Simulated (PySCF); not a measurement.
Al2F4H2, neutral, multiplicity 1. Atoms are numbered in the order given.

```xyz
8

Al     0.0000     0.0000     1.2694
Al     0.0000     0.0000    -1.2694
H      1.1712     0.0000     0.0000
F      0.0000     1.4561     2.0517
F      0.0000    -1.4561     2.0517
H     -1.1712     0.0000     0.0000
F      0.0000     1.4561    -2.0517
F      0.0000    -1.4561    -2.0517
```

Geometry: B3LYP-D3(BJ)/def2-SVP. The isomer is the one that the SMILES or the coordinates give; other isomers of the formula were not compared.

Method: PySCF with PBE0/def2-TZVP.

Atomic charges (e):

| atom | meta-Löwdin | Löwdin | Mulliken | IAO |
|---|---|---|---|---|
| Al1 | 1.22 | -0.06 | 0.71 | 1.38 |
| Al2 | 1.22 | -0.06 | 0.71 | 1.38 |
| H3 | -0.16 | 0.07 | -0.06 | -0.25 |
| F4 | -0.53 | -0.01 | -0.32 | -0.56 |
| F5 | -0.53 | -0.01 | -0.32 | -0.56 |
| H6 | -0.16 | 0.07 | -0.06 | -0.25 |
| F7 | -0.53 | -0.01 | -0.32 | -0.56 |
| F8 | -0.53 | -0.01 | -0.32 | -0.56 |
